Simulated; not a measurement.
Reactions of C2H10AlNSi (`[CH3][AlH][NH]C[SiH3]`).

Program: an electronic-structure code. Geometries: PBE0-D4/def2-TZVP. ΔE: electronic, gas phase. CCSD(T)/CBS is the MP2 limit (def2-TZVPP, def2-QZVPP) plus CCSD(T) − MP2 in def2-TZVPP, frozen cores. This one scheme is used for every species. def2 core potentials past Kr. For Te outer-core shells are correlated without core-valence functions, which leaves a few kJ/mol of doubt a bond. One conformer a species, not always the lowest.

```tsv
reaction	CCSD/CBS(def2) (kcal/mol)
`[CH3][AlH][NH]C[SiH3]` + `C[SiH2]O` → `[CH3][AlH][O][SiH2]C` + `NC[SiH3]`	-17.0
`[CH3][AlH][NH]C[SiH3]` + `O[SiH](F)F` → `[CH3][AlH][O][SiH](F)F` + `NC[SiH3]`	-18.5
`[CH3][AlH][NH]C[SiH3]` + H₂S → `[CH3][AlH][SH]` + `NC[SiH3]`	-6.1
`[CH3][AlH][NH]C[SiH3]` + H₂Te → `[CH3][AlH][TeH]` + `NC[SiH3]`	-7.5
```

Question: Give the CCSD(T)/CBS values in the same order. (Best estimate.)

Answer: The calculation gave: -16.3, -17.6, -5.9, -7.4 kcal/mol.

Largest T1 diagnostic: 0.012, for `[CH3][AlH][NH]C[SiH3]`.

Wall times of runs on species here: PBE0-D4/def2-TZVP vibrational analysis (8 runs), 1.5 s to 2.4 min each. They ran on 2 to 4 threads of Arm Neoverse V2 or Intel Xeon 6975P-C (where recorded). Some shared hosts; development build.
